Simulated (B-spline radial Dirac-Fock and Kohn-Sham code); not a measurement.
Core-level shifts of dubnium with charge state

Calculated with a radial B-spline solver, using multi-electron Dirac-Fock with separately optimised hole states, Breit and Lamb-shift corrections added in first order. Each ion is free and in its tabulated ground configuration. Correlation and solid-state effects are left out.

Reference: Db³²⁺, [Xe] 4f14 5d5, with K 161721.3 eV, L1 32882.2 eV, M1 9444.1 eV, M2 8976.4 eV, M4 6468.3 eV, Kα1 (K-L3) 137333.4 eV, Kβ1 (K-M3) 154542.5 eV, Lℓ (L3-M1) 14943.8 eV. Shifts from it, in eV (a dash: the subshell is empty, belongs to an open shell averaged over j, or its hole state is left out as unreliable):

```
  ion  configuration        K       L1       M1       M2       M4     Kα1      Kβ1      Lℓ
Db³³⁺  [Xe] 4f14 5d4    +52.5    +52.3    +50.0    +50.3    +50.1   +0.26    +2.77   +2.18
Db³⁴⁺  [Xe] 4f14 5d3   +105.7   +105.4   +100.7   +101.2   +100.9   +0.54    +5.67   +4.44
Db³⁵⁺  [Xe] 4f14 5d2   +159.7   +159.2   +152.1   +152.8   +152.4   +0.84    +8.68   +6.79
Db³⁶⁺  [Xe] 4f14 5d1   +214.5   +213.7   +204.1   +205.0   +204.5   +1.17   +11.82   +9.22
Db⁵⁹⁺      [Kr] 4d10  +2258.9  +2251.3  +2196.4  +2203.7  +2195.2   +7.84   +87.91  +54.64
Db⁶⁰⁺       [Kr] 4d9        ?        ?        ?        ?        ?       ?        ?       ?
Db⁶¹⁺       [Kr] 4d8  +2505.8  +2494.5  +2415.1  +2424.8        –  +12.57  +120.09  +78.09
```

Question: Give the missing shifts for Db⁶⁰⁺.

Answer: K +2381.7, L1 +2372.3, M1 +2305.3, M2 +2313.8, M4 +2304.7, Kα1 +10.17, Kβ1 +103.81, Lℓ +66.24 (eV).

Over this range K (1s) moves by +2505.8 eV and Kα1 by +12.6 eV: a line is a difference of two levels that shift in the same direction.
